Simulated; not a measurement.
All-electron atom: Xe V in [Kr] 4d10 5s2 5p1 5d1 (not the ground configuration).

All-electron calculation, scalar-relativistic Kohn-Sham, r2SCAN, spin-polarised, spherical densities, finite nucleus; open shells are filled with parallel spins first (spin-orbit coupling, left out, can overturn this in heavy ions); meta-GGA in the generalised Kohn-Sham scheme; Fermi nuclear charge, rms radius 4.7859 fm. Program: a radial shooting solver on a logarithmic mesh with Libxc functionals.

Energy parts (hartree):
total: -7443.34795
kinetic: 7827.66740
electron-nucleus: -17924.30194
Hartree: 2838.83635
exchange-correlation: -185.54977

Orbitals (lengths in bohr, moments of r in powers of bohr; r(90%) holds 90 % of the orbital's charge):
1s up: occ. 1; eigenvalue (hartree) -1267.198; <r^2> 0.0009642; r(90%) 0.0480; <r> 0.02666; <r^4> 2.438e-06
1s down: occ. 1; eigenvalue (hartree) -1267.195; <r^2> 0.0009642; r(90%) 0.0480; <r> 0.02666; <r^4> 2.438e-06
2s up: occ. 1; eigenvalue (hartree) -199.4181; <r^2> 0.01549; r(90%) 0.177; <r> 0.1146; <r^4> 0.0004124
2s down: occ. 1; eigenvalue (hartree) -199.4152; <r^2> 0.01549; r(90%) 0.177; <r> 0.1146; <r^4> 0.0004124
2p up: occ. 3; eigenvalue (hartree) -179.0128; <r^2> 0.01229; r(90%) 0.163; <r> 0.1003; <r^4> 0.0002992
2p down: occ. 3; eigenvalue (hartree) -179.0090; <r^2> 0.01229; r(90%) 0.163; <r> 0.1003; <r^4> 0.0002992
3s up: occ. 1; eigenvalue (hartree) -42.50289; <r^2> 0.1068; r(90%) 0.449; <r> 0.3057; <r^4> 0.01736
3s down: occ. 1; eigenvalue (hartree) -42.50083; <r^2> 0.1068; r(90%) 0.449; <r> 0.3057; <r^4> 0.01735
3p up: occ. 3; eigenvalue (hartree) -35.87029; <r^2> 0.1071; r(90%) 0.456; <r> 0.3039; <r^4> 0.01825
3p down: occ. 3; eigenvalue (hartree) -35.86735; <r^2> 0.1071; r(90%) 0.456; <r> 0.3039; <r^4> 0.01825
3d up: occ. 5; eigenvalue (hartree) -26.04914; <r^2> 0.09323; r(90%) 0.440; <r> 0.2808; <r^4> 0.01584
3d down: occ. 5; eigenvalue (hartree) -26.04513; <r^2> 0.09322; r(90%) 0.440; <r> 0.2808; <r^4> 0.01583
4s up: occ. 1; eigenvalue (hartree) -9.25093; <r^2> 0.5793; r(90%) 1.03; <r> 0.7166; <r^4> 0.4910
4s down: occ. 1; eigenvalue (hartree) -9.24206; <r^2> 0.5800; r(90%) 1.03; <r> 0.7171; <r^4> 0.4919
4p up: occ. 3; eigenvalue (hartree) -7.13626; <r^2> 0.6630; r(90%) 1.11; <r> 0.7636; <r^4> 0.6636
4p down: occ. 3; eigenvalue (hartree) -7.12832; <r^2> 0.6632; r(90%) 1.11; <r> 0.7638; <r^4> 0.6627
4d up: occ. 5; eigenvalue (hartree) -4.03708; <r^2> 0.8789; r(90%) 1.31; <r> 0.8691; <r^4> 1.287
4d down: occ. 5; eigenvalue (hartree) -4.02637; <r^2> 0.8726; r(90%) 1.31; <r> 0.8666; <r^4> 1.259
5s up: occ. 1; eigenvalue (hartree) -2.37592; <r^2> 3.291; r(90%) 2.45; <r> 1.717; <r^4> 15.44
5s down: occ. 1; eigenvalue (hartree) -2.29526; <r^2> 3.203; r(90%) 2.41; <r> 1.693; <r^4> 14.66
5p up: occ. 1; eigenvalue (hartree) -1.85070; <r^2> 4.185; r(90%) 2.77; <r> 1.935; <r^4> 25.16
5p down: occ. 0; eigenvalue (hartree) -1.74699; <r^2> 3.983; r(90%) 2.69; <r> 1.888; <r^4> 22.63
5d up: occ. 1; eigenvalue (hartree) -1.13983; <r^2> 6.919; r(90%) 3.59; <r> 2.480; <r^4> 70.44
5d down: occ. 0; eigenvalue (hartree) -0.96352; <r^2> 5.802; r(90%) 3.24; <r> 2.275; <r^4> 48.86

The highest occupied level is 5d up at -31.016 eV. The configuration is held as typed, so some empty levels lie below it. Spin moment in Bohr magnetons: 2. The density falls to 0.001 e/bohr^3 at r = 3.73 bohr. The spin density at the nucleus is -5.084 e/bohr^3 (1s -0.416, 2s -0.045, 3s 0.299, 4s 1.162, 5s -6.084). Summed over all electrons, <r^2> = 33.39 bohr^2, which gives a Langevin (diamagnetic) susceptibility term of -26.4 x 10^-6 cm^3/mol.

The run behind this needed 0.27 s on one thread (processor not recorded).
